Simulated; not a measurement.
Reactions of C2H5AlBF, SMILES `B[C](=C)[AlH][F]`.

Gas-phase electronic energies from the program, PBE0-D4/def2-TZVP geometries. CBS: MP2 limit from def2 TZ/QZ plus the TZ coupled-cluster correction, frozen cores. This one scheme is used for every species. Each species was taken in one conformer, which may not be the lowest.

Problem. Order these by ΔE at CCSD(T)/CBS, lowest first. (An estimate is asked.)
A. `B[C](=C)[AlH][F]` + `OB[SiH3]` → `B[SiH2]BO` + `C=[CH][AlH][F]`
B. `B[C](=C)[AlH][F]` + H₂S → `BS` + `C=[CH][AlH][F]`
C. `B[C](=C)[AlH][F]` + CH₄ → `B[C](=C)[AlH][CH3]` + H–F
D. `B[C](=C)[AlH][F]` + `C[SiH](F)C#N` → `B[C](=C)[AlH][CH3]` + `N#C[SiH](F)F`
E. `B[C](=C)[AlH][F]` + `CNC` → `C[N](C)[AlH][F]` + `BC=C`
F. `B[C](=C)[AlH][F]` + H₂ → `C=[CH][AlH][F]` + BH₃
G. `B[C](=C)[AlH][F]` + H₂ → `B[C](=C)[AlH2]` + H–F

Solution. E (-0.94 eV), B (-0.84 eV), F (+0.05 eV), A (+0.36 eV), D (+0.63 eV), G (+1.81 eV), C (+2.04 eV).

Largest T1 diagnostic: 0.016, for `B[SiH2]BO`.

Wall times of runs on species here: PBE0-D4/def2-TZVP vibrational analysis (16 runs), 0.15 s to 3.3 min each. They ran on 2 to 4 threads of various AMD EPYC, Arm Neoverse and Intel Xeon processors (where recorded). Some shared hosts; development build.
